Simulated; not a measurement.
Geometry optimisation, RKS PBE0/6-31G.

Input:

```yaml
crystal:
  periodic: [false, false, false]
  atoms:
    - { symbol: B, position_ang: [-0.7217, -2.6393, 0.7307] }
    - { symbol: Al, position_ang: [0.5338, -1.072, 1.1841] }
    - { symbol: O, position_ang: [1.5963, -1.2011, 2.6388] }
    - { symbol: Si, position_ang: [0.6728, 0.8699, -0.1693] }
    - { symbol: C, position_ang: [1.0689, 0.3686, -1.9236] }
    - { symbol: Si, position_ang: [-1.4309, 1.8025, -0.1787] }
    - { symbol: H, position_ang: [-1.4493, -2.4918, -0.2186] }
    - { symbol: H, position_ang: [-0.7766, -3.5453, 1.3873] }
    - { symbol: H, position_ang: [1.102, -0.7936, 3.4329] }
    - { symbol: H, position_ang: [1.5835, 1.8161, 0.3894] }
    - { symbol: H, position_ang: [2.0621, -0.0927, -1.8801] }
    - { symbol: H, position_ang: [1.102, 1.2877, -2.5318] }
    - { symbol: H, position_ang: [0.2745, -0.3201, -2.3168] }
    - { symbol: H, position_ang: [-2.427, 0.8254, -0.6829] }
    - { symbol: H, position_ang: [-1.8031, 2.1474, 1.1986] }
    - { symbol: H, position_ang: [-1.4102, 3.0157, -1.0158] }
basis:
  gaussian: { orbitals: "6-31G" }
hamiltonian:
  xc: pbe0
relax:
  f_tol: 0.015
  max_steps: 40
```

Launched with:

```bash
$ dft run input.yaml --threads 1 --pin off --max-ram 2048MiB --backend cpu --events-out ev --progress --plain --runs-dir out
```

Problem. Where does it end, and by what steps?

Solution. The run ended unconverged. Limits of this set-up: no polarisation functions. After 39 steps the energy has fallen by 1.096 eV; H8 moved furthest, 1.85 Å.

```
step  energy less start (eV)  largest force component (eV/Å)  accepted
   0                  0.0000                           2.005       yes
   2                 -0.6585                           1.263       yes
   4                 -0.9300                           0.803       yes
   6                 -1.0049                           0.268       yes
   8                 -1.0469                           0.095       yes
  10                 -1.0791                           0.044       yes
  12                 -1.0826                           0.063       yes
  14                 -1.0845                           0.172        no
  16                 -1.0868                           0.071       yes
  18                 -1.0878                           0.023       yes
  20                 -1.0880                           0.031       yes
  22                 -1.0886                           0.031       yes
  24                 -1.0895                           0.056       yes
  26                 -1.0906                           0.060       yes
  28                 -1.0913                           0.098       yes
  30                 -1.0924                           0.070       yes
  32                 -1.0942                           0.093       yes
  34                 -1.0951                           0.080       yes
  36                 -1.0956                           0.096       yes
  38                 -1.0963                           0.063       yes
  39                 -1.0954                           0.069        no
```

```xyz
16
Properties=species:S:1:pos:R:3
B -0.110 -3.207 0.663
Al 0.218 -1.195 1.279
O 0.180 -0.942 2.993
Si 0.590 0.738 -0.223
C 0.787 0.228 -2.076
Si -1.163 2.323 -0.041
H -1.206 -3.626 0.395
H 0.792 -3.991 0.520
H 0.273 -0.254 3.654
H 1.849 1.472 0.198
H 1.640 -0.449 -2.198
H 0.957 1.111 -2.699
H -0.113 -0.281 -2.435
H -2.493 1.700 -0.386
H -1.267 2.853 1.366
H -0.956 3.496 -0.965
```

The run took 9.2 min on 1 thread of Arm Neoverse N1, with other jobs on the host, peak memory 0.22 GiB.
